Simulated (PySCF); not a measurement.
Ground-state electric properties of a mixed set of molecules.

All values: PBE0/def2-SVPD (PySCF) at GFN2-xTB geometries, gas phase, one conformer each. Core orbitals are frozen in the response; Δα² is half the sum of the squared differences of the principal polarisabilities.

(1) Rank by HOMO energy, highest first.
A. `ClC[SiH2]C1(Cl)C=C1`
B. `C1CC[P@H](=S)C=1C`
C. `ClC(/C=C/CF)Cl`
D. `F[C@H]1[C@H](C(Cl)Cl)C1`

(2) Rank by polarisability anisotropy Δα, highest first.
A. `[CH3:1][C:2]1=[CH:3][CH2:4][CH2:5][P@@H:6]1=[S:7]` with C2–C3–C4–C5 15°, C3–C4–C5–P6 -20°, C4–C5–P6–S7 143°, C1–C2–P6–C5 169°
B. `[F:1][CH2:2]/[CH:3]=[CH:4]/[CH:5]([Cl:6])[Cl:7]` with F1–C2–C3–C4 0°, C3–C4–C5–Cl6 -120°
C. `[F:1][C@@H:2]1[CH2:3][C@H:4]1[CH:5]([Cl:6])[Cl:7]` with C3–C4–C5–Cl6 -85°
D. `[Cl:1][CH2:2][SiH2:3][C:4]1([Cl:5])[CH:6]=[CH:7]1` with Cl1–C2–Si3–C4 65°, C2–Si3–C4–Cl5 70°

Answers

(1) B (-6.52 eV), A (-7.76 eV), C (-8.07 eV), D (-8.56 eV).

(2) A (6.20 Å³), B (5.07 Å³), C (3.27 Å³), D (1.68 Å³).

All values together:

| SMILES | formula | μ (D) | HOMO (eV) | LUMO (eV) | α (Å³) | Δα (Å³) | electrons | α per electron (Å³) |
| --- | --- | --- | --- | --- | --- | --- | --- | --- |
| CC1=CCC[P@@H]1=S | C5H9PS | 4.96 | -6.52 | -0.60 | 15.30 | 6.20 | 70 | 0.219 |
| ClC[SiH2]C1(Cl)C=C1 | C4H6Cl2Si | 1.83 | -7.76 | -0.82 | 14.38 | 1.68 | 78 | 0.184 |
| F[C@@H]1C[C@H]1C(Cl)Cl | C4H5Cl2F | 2.16 | -8.56 | -0.30 | 11.14 | 3.27 | 72 | 0.155 |
| FC/C=C/C(Cl)Cl | C4H5Cl2F | 3.35 | -8.07 | -0.89 | 12.01 | 5.07 | 72 | 0.167 |

Conformers: `[CH3:1][C:2]1=[CH:3][CH2:4][CH2:5][P@@H:6]1=[S:7]` with C2–C3–C4–C5 15°, C3–C4–C5–P6 -20°, C4–C5–P6–S7 143°, C1–C2–P6–C5 169°; `[Cl:1][CH2:2][SiH2:3][C:4]1([Cl:5])[CH:6]=[CH:7]1` with Cl1–C2–Si3–C4 65°, C2–Si3–C4–Cl5 70°; `[F:1][C@@H:2]1[CH2:3][C@H:4]1[CH:5]([Cl:6])[Cl:7]` with C3–C4–C5–Cl6 -85°; `[F:1][CH2:2]/[CH:3]=[CH:4]/[CH:5]([Cl:6])[Cl:7]` with F1–C2–C3–C4 0°, C3–C4–C5–Cl6 -120°.

Timing: 4 timed runs behind this (TDDFT PBE0/def2-SVPD; inputs of 12 to 16 atoms) needed 24 to 66 s of wall time each, on one thread of various Arm Neoverse processors. The hosts were shared with other jobs.
